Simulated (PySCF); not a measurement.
**From orbital energies to the Hartree-Fock energy**

System: C2H6N (SMILES C[CH-]N), charge -1, singlet, at a GFN2-xTB geometry. Level: PySCF with HF/def2-SVP. Sums are taken with unrounded values, so a last digit can differ.

Occupied orbital energies (Eh, each doubly occupied): -15.30658, -11.00578, -10.93649, -0.89822, -0.72476, -0.52575, -0.40301, -0.34958, -0.32355, -0.30322, -0.23187, -0.14973, -0.01643. One-electron energy -334.18276 Eh, nuclear repulsion 74.82440 Eh.

Q: Work out the total energy, and say why twice the sum of orbital energies isn't the electronic energy.

A: Twice the sum of the occupied levels is -82.34993 Eh. It holds the one-electron energy once and the electron-electron energy twice, since each pair is counted from both sides: 2Σε = E1 + 2 E2. So E2 = (-82.34993 - (-334.18276))/2 = 125.91641 Eh, and E = E1 + E2 + E_nuc = -133.44194 Eh. PySCF's converged energy is -133.44194 Eh.
